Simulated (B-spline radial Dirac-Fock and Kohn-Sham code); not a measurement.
Model: ΔSCF Dirac-Fock with Breit, self-energy and vacuum polarisation, finite nucleus, configuration average. Program: an atomic code on a B-spline grid. Free atoms and ions in their tabulated ground configurations, energies from the vacuum level.

**Question.** Order these levels by binding energy, lowest first.
A. Kr 3p1/2
B. Cf⁺ 5p1/2
C. Er³⁺ 4d5/2
D. Md⁶⁺ 5d5/2
E. Pm³⁺ 4s
F. Ce⁺ 4p1/2

**Answer.** C (213.0 eV), A (225.0 eV), D (241.9 eV), F (250.4 eV), B (353.8 eV), E (380.1 eV).

Values without a named source are computed, but for edge energies of neutral atoms, which are taken from tables.
